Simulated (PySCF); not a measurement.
C7H7NO (charge +1 and doublet state).
Structure used (GFN2-xTB), in Å, numbered top down from 1:
```
atom  x, y, z in Å
C1     4.4156   -0.3533    0.2774
C2     3.3681   -0.0175   -0.2068
C3     2.1671    0.3852   -0.8744
O4     2.0947    0.6730   -2.0483
N5     1.0490    0.4286   -0.0783
C6    -0.1287    0.9977   -0.6502
C7    -1.3493    0.5162   -0.0999
C8    -2.3910    0.1077    0.3791
C9    -3.6186   -0.3799    0.8908
H10    5.3157   -0.6705    0.7245
H11    1.0764    0.1543    0.8948
H12   -0.1238    2.1041   -0.5937
H13   -0.0390    0.8081   -1.7467
H14   -3.8625    0.1526    1.8170
H15   -3.5525   -1.4446    1.1180
H16   -4.4288   -0.1853    0.1853
```

The hyperfine couplings belong to this conformer and change with its torsions.

Identity: `[H]/[C+]=[C]/C(=O)NCC#CC` [radical] (charge +1).

Theory: PySCF 2.14.0, UKS B3LYP, pcH-1 on C H N O, non-relativistic, mean-field spin-orbit, GIAO. Geometry: GFN2-xTB, one conformer, isolated ion. A GFN2-xTB geometry isn't a minimum of the functional, and hyperfine couplings can be far from their values at a DFT geometry, by a factor of two or more for some ions and for spin on atoms past the first row. Stability of the SCF solution: not tested.

(1) Where do the isotropic ENDOR lines of C2, C3, C6, C9, C8, C7, N5, H12/H13, H14/H15/H16 and H11 fall at 3355.0 mT, to first order?

(2) Which pairs are centred on the nuclear Larmor frequency, and which on half the coupling?

(3) At what field would the lower line of H11 fall to zero frequency?

Answers

(1) ν± = |νn ± a/2|, one line for each electron-spin manifold; νn = |g_N| × 7.62259 MHz/T × B.

| nuclei | isotope | g_N | νn (MHz) | a_iso (MHz) | lower line (MHz) | upper line (MHz) |
| --- | --- | --- | --- | --- | --- | --- |
| C2 | 13C | 1.4048 | 35.93 | 21.89 | 24.98 | 46.87 |
| C3 | 13C | 1.4048 | 35.93 | -21.19 | 25.33 | 46.52 |
| C6 | 13C | 1.4048 | 35.93 | -20.73 | 25.56 | 46.29 |
| C9 | 13C | 1.4048 | 35.93 | -10.55 | 30.65 | 41.20 |
| C8 | 13C | 1.4048 | 35.93 | 9.34 | 31.26 | 40.60 |
| C7 | 13C | 1.4048 | 35.93 | -1.37 | 35.24 | 36.61 |
| N5 | 14N | 0.4038 | 10.33 | 6.83 | 6.91 | 13.74 |
| H12/H13 | 1H | 5.5857 | 142.85 | 172.89 | 56.40 | 229.29 |
| H14/H15/H16 | 1H | 5.5857 | 142.85 | 43.94 | 120.88 | 164.82 |
| H11 | 1H | 5.5857 | 142.85 | -19.90 | 132.90 | 152.80 |

The rows for 13C, of low natural abundance, apply to labelled samples.

(2) Centred on νn, since |a| < 2νn: C2, C3, C6, C9, C8, C7, N5, H12/H13, H14/H15/H16 and H11. No pair has |a| > 2νn.

(3) Where νn = |a|/2, that is B = 9.95 MHz/(5.5857 × 7.62259 MHz/T) = 234 mT, as far as first order holds there.

Means are taken over nuclei equivalent by connectivity, which assumes that they swap fast. The three 1H nuclei of mean +43.9 MHz run from 7.3 to 87.1 MHz in the frozen geometry.

Largest spin populations (Mulliken): C8 (+0.25), N5 (+0.24), O4 (+0.23) and C7 (+0.16). Four atoms exceed +0.15.

The SMILES draws the unpaired electron on C2; the largest computed Mulliken spin population is on C8 (0.25 against 0.03).

Timing: the PySCF run behind this (16 atoms in its input) took 3.5 min of wall time on one thread of Intel Xeon at 2.5 GHz, with a peak memory of 0.98 GiB. The host was shared with other jobs.
